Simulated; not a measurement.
Reactions of CH7AlOSi2, SMILES `[AlH2][CH]1O[SiH2][SiH2]1`.

Computed with an electronic-structure code on PBE0-D4/def2-TZVP structures; ΔE is electronic, products minus reactants. CBS: MP2 limit from def2 TZ/QZ plus the TZ coupled-cluster correction, frozen cores. This one scheme is used for every species. For Ga outer-core shells are correlated without core-valence functions, which leaves a few kJ/mol of doubt a bond. Scalar relativity is left out up to krypton. Each species was taken in one conformer, which may not be the lowest.

```json
{"reaction": "`[AlH2][CH]1O[SiH2][SiH2]1` + `N[SiH3]` → `[AlH2][NH][SiH3]` + `C1O[SiH2][SiH2]1`", "CCSD(T)/CBS(def2) (kcal/mol)": "-26.9"}
{"reaction": "`[AlH2][CH]1O[SiH2][SiH2]1` + `O[SiH](O)[SiH3]` → `O[SiH]([SiH3])[O][AlH2]` + `C1O[SiH2][SiH2]1`", "CCSD(T)/CBS(def2) (kcal/mol)": "?"}
{"reaction": "`[AlH2][CH]1O[SiH2][SiH2]1` + `[OH][GaH2]` → `[AlH2][O][GaH2]` + `C1O[SiH2][SiH2]1`", "CCSD(T)/CBS(def2) (kcal/mol)": "-37.2"}
{"reaction": "`[AlH2][CH]1O[SiH2][SiH2]1` + `OC=S` → `[AlH2][O]C=S` + `C1O[SiH2][SiH2]1`", "CCSD(T)/CBS(def2) (kcal/mol)": "?"}
{"reaction": "`[AlH2][CH]1O[SiH2][SiH2]1` + `C1N[SiH2]1` → `[AlH2][N]1C[SiH2]1` + `C1O[SiH2][SiH2]1`", "CCSD(T)/CBS(def2) (kcal/mol)": "-28.6"}
{"reaction": "`[AlH2][CH]1O[SiH2][SiH2]1` + `O=CN[SiH3]` → `O=C[N]([AlH2])[SiH3]` + `C1O[SiH2][SiH2]1`", "CCSD(T)/CBS(def2) (kcal/mol)": "-23.1"}
```

(1) Fill in the missing values. (Estimate.)

Largest T1 diagnostic: 0.018, for `[AlH2][O]C=S`.

Results:

(1) Computed: `[AlH2][CH]1O[SiH2][SiH2]1` + `O[SiH](O)[SiH3]` → `O[SiH]([SiH3])[O][AlH2]` + `C1O[SiH2][SiH2]1`: -39.6 kcal/mol; `[AlH2][CH]1O[SiH2][SiH2]1` + `OC=S` → `[AlH2][O]C=S` + `C1O[SiH2][SiH2]1`: -33.9 kcal/mol.

Wall times of runs on species here (5 to 12 atoms): PBE0-D4/def2-TZVP relaxation (14 runs), 4 to 55 s each on 2 to 4 threads, plus one NVIDIA H100 GPU for one of the runs; PBE0-D4/def2-TZVP vibrational analysis (12 runs), 15 s to 3.4 min each on 2 to 4 threads, plus one NVIDIA H100 GPU for one of the runs. They ran on various AMD EPYC, Arm Neoverse and Intel Xeon processors (where recorded). Some hosts and some GPUs were shared with other jobs. The program was a development build.
